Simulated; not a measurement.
A set of 12 reactions (atomization), with CCSD(T)/CBS values in kJ/mol:

| reaction | ΔE |
| --- | --- |
| `C[SiH2][NH][ZnH]` → C• + 7 H• + N• + Si• + Zn (atom) | 3455.7 |
| `NC#C[O][GeH3]` → 2 C• + Ge• + 5 H• + N• + O• | 3580.6 |
| `BSC(O)OC` → B• + 2 C• + 7 H• + 2 O• + S• | 4842.4 |
| `BO[Si](C)(F)S` → B• + C• + F• + 6 H• + O• + S• + Si• | 4689.6 |
| `F[B]1[SiH2][GeH2]1` → B• + F• + Ge• + 4 H• + Si• | 2420.2 |
| `[F][Ge@H]1[O][Ge@H]1[Cl]` → Cl• + F• + 2 Ge• + 2 H• + O• | 2155.8 |
| `C/C(F)=C\F` → 3 C• + 2 F• + 4 H• | 3661.7 |
| `BC[SiH2]Cl` → B• + C• + Cl• + 6 H• + Si• | 3423.2 |
| `OC[O][SnH3]` → C• + 6 H• + 2 O• + Sn• | 3240.0 |
| `F[SiH2]`• → F• + 2 H• + Si• | 1187.2 |
| `BSCO` → B• + C• + 5 H• + O• + S• | 3207.8 |
| `B[O][GeH2][F]` → B• + F• + Ge• + 4 H• + O• | 2795.1 |

Computed with an electronic-structure code on PBE0-D4/def2-TZVP structures; ΔE is electronic, products minus reactants. CCSD(T)/CBS is the MP2 limit (def2-TZVPP, def2-QZVPP) plus CCSD(T) − MP2 in def2-TZVPP, frozen cores. Small cases extrapolate CCSD(T) itself. DFT in def2-TZVPP. B3LYP here is the variant with VWN-RPA as its local correlation; programs differ in this. Open shells (•) are unrestricted, without spin–orbit coupling. Spin–orbit coupling would lower the free atoms: a little for B, C, Cl, F, O, S, Si; clearly for Ge; strongly for Sn. Elements past krypton have def2 core potentials. For Ge, Sn outer-core shells are correlated without core-valence functions, so the limit isn't a true one: a few kJ/mol of doubt a bond, and 10 to 20 or more in all where bonds break to atoms. Scalar relativity is left out up to krypton. Each species was taken in one conformer, which may not be the lowest.

Question: Give the mean, mean absolute and largest difference (level minus CCSD(T)/CBS, kJ/mol) for: r2SCAN-D4, PBE0-D4, ωB97X-V, ωB97M-V, r2SCAN, PBE0, B3LYP, MP2/def2-TZVPP, CCSD/def2-TZVPP, HF/def2-QZVPP, SCS-MP2/def2-QZVPP, HF/CBS(def2), MP2/CBS(def2), CCSD/CBS(def2). (Best estimate.)

Answer: Computed: 
| level | mean | mean absolute | largest |
| --- | --- | --- | --- |
| r2SCAN-D4 | 14.4 | 18.9 | 38.9 |
| PBE0-D4 | -9.2 | 27.0 | -55.0 |
| ωB97X-V | 11.4 | 12.5 | 27.1 |
| ωB97M-V | 3.8 | 18.5 | -37.9 |
| r2SCAN | 10.1 | 15.4 | 31.9 |
| PBE0 | -24.2 | 31.1 | -69.0 |
| B3LYP | -39.6 | 39.6 | -92.8 |
| MP2/def2-TZVPP | -25.1 | 29.6 | -69.9 |
| CCSD/def2-TZVPP | -135.9 | 135.9 | -213.0 |
| HF/def2-QZVPP | -899.5 | 899.5 | -1396.3 |
| SCS-MP2/def2-QZVPP | 10.6 | 14.6 | 32.1 |
| HF/CBS(def2) | -898.7 | 898.7 | -1395.6 |
| MP2/CBS(def2) | 58.9 | 58.9 | 101.7 |
| CCSD/CBS(def2) | -51.9 | 51.9 | -84.4 |

The largest T1 diagnostic in the set is 0.017, for Zn (atom) (customary mark 0.02).

CCSD(T)/CBS is a level of theory with its own doubt, and the functionals carry their triple-zeta basis error, so these figures describe this set and don't rank the functionals.

Wall times of runs on species here (4 to 13 atoms): PBE0-D4/def2-TZVPP single point (12 runs), 1.6 to 4.5 s each on 2 to 4 threads, plus one NVIDIA H100 GPU for 2 of the runs; wB97X-V/def2-TZVPP single point (12 runs), 2.3 to 13 s each on 2 to 4 threads, plus one NVIDIA H100 GPU for 2 of the runs; B97M-V/def2-TZVPP single point (8 runs), 4.4 to 16 s each on 2 to 4 threads; CCSD(T)/def2-QZVPP single point, 12 s on one NVIDIA H100 GPU, with 2 threads; PBE0-D4/def2-TZVP relaxation (12 runs), 10 s to 1.8 min each on 2 to 4 threads, plus one NVIDIA H100 GPU for 2 of the runs; PBE0-D4/def2-TZVP vibrational analysis (8 runs), 20 s to 2.9 min each on 2 to 4 threads. They ran on various AMD EPYC, Arm Neoverse and Intel Xeon processors (where recorded). Some hosts and some GPUs were shared, and the program was a development build.
